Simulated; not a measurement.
Species: CF, net charge 1, singlet state. 
Geometry from a B3LYP-D3(BJ)/def2-TZVP optimisation:
```
C
F 1 1.1559
```
Charge +1, spin multiplicity 1.

Parts of the frozen-core correlation energy in cc-pVDZ (hartree). Frozen orbitals: 2; correlated occupied orbitals by spin: 5 and 5; virtual: 21 and 21.

```json
[
 {"term": "reference (HF)", "value": "-136.85262"},
 {"term": "MP2 opposite-spin", "value": "-0.20544"},
 {"term": "MP2 same-spin", "value": "-0.07171"},
 {"term": "CCSD correlation", "value": "-0.29257"},
 {"term": "(T)", "value": "-0.00933"},
 {"term": "CCSDT minus CCSD(T)", "value": "-0.00057"},
 {"term": "CCSDT(Q) minus CCSD(T)", "value": "-0.00129"},
 {"term": "T1 diagnostic", "value": "0.022"},
 {"term": "largest doubles amplitude", "value": "0.104"}
]
```
